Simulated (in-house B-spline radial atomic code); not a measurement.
The outermost shell (largest non-relativistic mean radius) with and without relativity; Dirac values are averaged over j. Computed with a radial B-spline atomic code at the basis-set limit: non-relativistic Hartree-Fock and Dirac-Hartree-Fock, averages of the configuration (point nuclei without relativity, finite nuclei with it).

```csv
ion,configuration,outermost shell,radius non-relativistic (bohr),radius Dirac (bohr),radius change (%),level non-relativistic (eV),level Dirac (eV),spin-orbit splitting (eV)
Ne+,[He] 2s2 2p5,2p,0.87588,0.87567,-0.024809,-43.718,-43.703,0.1277
Cr+,[Ar] 3d5,?,?,?,?,?,?,?
Ga+,[Ar] 3d10 4s2,4s,2.3455,2.3104,-1.4967,-18.723,-19.038,-
Br+,[Ar] 3d10 4s2 4p4,?,?,?,?,?,?,?
No+,[Rn] 5f14 7s1,7s,4.3361,3.6073,-16.807,-9.836,-11.919,-
Sg+,[Rn] 5f14 6d3 7s2,7s,3.5783,2.8863,-19.339,-12.412,-16.24,-
```

Task: Fill in the row of Cr+.

Result: outermost shell: 3d; radius non-relativistic (bohr): 1.3588; radius Dirac (bohr): 1.3667; radius change (%): 0.58199; level non-relativistic (eV): -16.139; level Dirac (eV): -16.018; spin-orbit splitting (eV): 0.0815.

Task: Fill in the row of Br+.

Result: outermost shell: 4p; radius non-relativistic (bohr): 1.9785; radius Dirac (bohr): 1.9704; radius change (%): -0.41072; level non-relativistic (eV): -22.447; level Dirac (eV): -22.458; spin-orbit splitting (eV): 0.59877.

Run times: 12 timed runs behind this took 0.03 to 3 s of wall time each (median 0.68 s), on one thread (processor not recorded).
